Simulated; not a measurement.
Start from `[SiH3]CBS` and change one atom or group to get `[SiH3]CB[AsH2]`.

PBE0-D4/def2-TZVP geometries, multiplicity 1. Each molecule was computed in one conformer, which needn't be the lowest.

Scalar relativity is left out up to krypton.

```csv
property,`[SiH3]CBS`
"ideal-gas entropy at 298 K and 1 bar (rigid rotor, harmonic PBE0-D4/def2-TZVP) / J/(mol·K)",339
HOMO energy (PBE/def2-TZVPP) / eV,-6.85
LUMO energy (PBE/def2-TZVPP) / eV,-1.88
HOMO energy (B3LYP/def2-TZVPP) / eV,-7.75
zero-point energy (PBE0-D4/def2-TZVP) / kJ/mol,196.7
LUMO energy (B3LYP/def2-TZVPP) / eV,-1.14
```

Q: What does the change do to each property? (An estimate is asked.)

A: The calculation gave: 
```json
{"property": "ideal-gas entropy at 298 K and 1 bar (rigid rotor, harmonic PBE0-D4/def2-TZVP) / J/(mol·K)", "`[SiH3]CB[AsH2]`": "364", "shift": "25"}
{"property": "HOMO energy (PBE/def2-TZVPP) / eV", "`[SiH3]CB[AsH2]`": "-6.07", "shift": "0.78"}
{"property": "LUMO energy (PBE/def2-TZVPP) / eV", "`[SiH3]CB[AsH2]`": "-2.39", "shift": "-0.51"}
{"property": "HOMO energy (B3LYP/def2-TZVPP) / eV", "`[SiH3]CB[AsH2]`": "-6.91", "shift": "0.84"}
{"property": "zero-point energy (PBE0-D4/def2-TZVP) / kJ/mol", "`[SiH3]CB[AsH2]`": "211.2", "shift": "14.5"}
{"property": "LUMO energy (B3LYP/def2-TZVPP) / eV", "`[SiH3]CB[AsH2]`": "-1.66", "shift": "-0.52"}
```

With PBE0 the HOMO rises by 0.89 eV and the LUMO falls by 0.53 eV, so the gap narrows by about 1.42 eV. PBE moves the HOMO by 0.78 eV and ωB97M-V by 0.95 eV. The zero-point energy changes by 14.5 kJ/mol with +3 modes. Modes under 60 cm⁻¹, often nearly free rotors, make the harmonic entropy too high.

B3LYP here is the variant with VWN-RPA as its local correlation; programs differ in this.

Positive LUMOs are unbound, so they and the gaps depend on the basis.

Wall times of runs on species here (11 to 12 atoms): PBE0-D4/def2-TZVPP single point (2 runs), 2.2 to 4.9 s each; B97M-V/def2-TZVPP single point (2 runs), 6.5 to 15 s each; wB97M-V/def2-TZVPP single point (2 runs), 8 to 19 s each; PBE0-D4/def2-TZVP relaxation (2 runs), 19 to 56 s each; PBE0-D4/def2-TZVP vibrational analysis (2 runs), 2 to 3.5 min each. They ran on 2 to 4 threads of Arm Neoverse V1 or Intel Xeon 6975P-C. The hosts were shared, so the times are rough. The program was a development build.
